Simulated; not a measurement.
Reactions of CH9GeNOSi, SMILES `C[N]([GeH3])[SiH2]O`.

Calculated with an electronic-structure code (gas phase, PBE0-D4/def2-TZVP geometries, no zero-point term in ΔE). CBS: MP2 limit from def2 TZ/QZ plus the TZ coupled-cluster correction, frozen cores. This one scheme is used for every species. Functionals use def2-TZVPP. B3LYP here is the variant with VWN-RPA as its local correlation; programs differ in this. def2 core potentials past Kr. For Ge, In outer-core shells are correlated without core-valence functions, which leaves a few kJ/mol of doubt a bond. Scalar relativity is left out up to krypton. One conformer a species, not always the lowest. Close contacts that the SMILES don't draw, and that count in the energies: In···N 2.39 Å in `N[SiH2][NH][InH2]`.

| reaction | CCSD/CBS(def2) (kJ/mol) | B3LYP-D4 (kJ/mol) | PBE-D4 (kJ/mol) | MP2/CBS(def2) (kJ/mol) |
| --- | --- | --- | --- | --- |
| `C[N]([GeH3])[SiH2]O` + `N[SiH2][NH][InH2]` → `N[SiH2]N[SiH2]O` + `C[N]([GeH3])[InH2]` | 24 | 18 | 19 | 25 |
| `C[N]([GeH3])[SiH2]O` + `[CH3][AlH][CH3]` → `[CH3][AlH][CH2][GeH3]` + `CN[SiH2]O` | 9 | 13 | 7 | 11 |
| `C[N]([GeH3])[SiH2]O` + `C[SiH](O)F` → `O[SiH2]C[SiH](O)F` + `C[NH][GeH3]` | 54 | 53 | 46 | 56 |
| `C[N]([GeH3])[SiH2]O` + `CN[SiH2]F` → `CN([SiH2]O)[SiH2]F` + `C[NH][GeH3]` | 6 | 6 | 5 | 6 |
| `C[N]([GeH3])[SiH2]O` + `OBF` → `O[SiH2]O` + `C[N]([GeH3])BF` | -30 | -27 | -26 | -29 |
| `C[N]([GeH3])[SiH2]O` + `OCF` → `O[SiH2]OCF` + `C[NH][GeH3]` | -28 | -28 | -21 | -24 |
| `C[N]([GeH3])[SiH2]O` + `CN[SiH3]` → `C[N]([SiH3])[GeH3]` + `CN[SiH2]O` | -1 | 0 | 0 | 0 |
| `C[N]([GeH3])[SiH2]O` + H₂S → `O[SiH2]S` + `C[NH][GeH3]` | 10 | 9 | 0 | 10 |
| `C[N]([GeH3])[SiH2]O` + `BC(O)[SiH3]` → `O[SiH2]C(O)[SiH3]` + `B[N](C)[GeH3]` | -61 | -61 | -57 | -59 |
| `C[N]([GeH3])[SiH2]O` + `CNC` → `C[N](C)[GeH3]` + `CN[SiH2]O` | 10 | 9 | 9 | 10 |

Give the CCSD(T)/CBS values in the same order. (Best estimate.)

The calculation gave: 25, 10, 54, 5, -29, -25, 0, 10, -60, 10 kJ/mol.

Largest T1 diagnostic: 0.015, for `C[N]([GeH3])[InH2]`.

Wall-clock times of runs on species here (3 to 14 atoms): PBE-D4/def2-TZVPP single point (26 runs), 0.2 to 18 s each on 2 to 4 threads, plus one NVIDIA H100 GPU for 4 of the runs; PBE0-D4/def2-TZVP vibrational analysis (20 runs), 2.9 s to 9.5 min each on 2 to 4 threads, plus one NVIDIA H100 GPU for 3 of the runs. They ran on various AMD EPYC, Arm Neoverse and Intel Xeon processors (where recorded). Some hosts and some GPUs were shared with other jobs. The program was a development build.
